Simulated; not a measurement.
Isolated molecules relaxed with PBE0-D4/def2-TZVP; ΔE leaves out vibrations. CBS: MP2 limit from def2 TZ/QZ plus the TZ coupled-cluster correction, frozen cores. This one scheme is used for every species. Functionals use def2-TZVPP. Each species was taken in one conformer, which may not be the lowest.

Reaction (cleavage of the B–Si bond): `FB(F)[Si](F)(F)F` + `C=N` → `C=NB(F)F` + `F[SiH](F)F`

CCSD(T)/CBS gives -98.2 kJ/mol.

Q: Another level gave -99.4 kJ/mol. Which?
A. CCSD/def2-TZVPP
B. RPA@PBE/def2-TZVPP
C. LDA (SPW92)/def2-TZVPP
D. BHLYP/def2-TZVPP

A: A. CCSD/def2-TZVPP -99.4, RPA@PBE/def2-TZVPP -91.1, BHLYP -109.9, LDA (SPW92) -104.4 kJ/mol.

Largest T1 diagnostic among the species: 0.013.

At CCSD(T), def2-SVP lies −12.9 kJ/mol from the extrapolated value and def2-TZVPP +0.7 kJ/mol. From PBE to PBE0 (25 % exact exchange), in def2-TZVPP and without D4, ΔE moves by −5.6 kJ/mol. Leaving LDA and LC-ωPBE aside and taking each functional with its dispersion term where it has one, the values, not all of them listed here, spread over 18.5 kJ/mol, from BHLYP-D4 to revPBE-D4. LDA lies −11.8 kJ/mol from PBE without D4.

CCSD(T)/CBS has its own doubt, a few kJ/mol and more with outer-core shells, so smaller differences from it don't rank the levels.

Wall times of runs on species here (5 to 7 atoms): revPBE-D4/def2-TZVPP single point (4 runs), 1 to 1.6 s each; PBE0-D4/def2-TZVP vibrational analysis (4 runs), 11 to 74 s each. They ran on 2 to 4 threads of Arm Neoverse V2 or Intel Xeon 6975P-C (where recorded). Some hosts were shared, and the program was a development build.
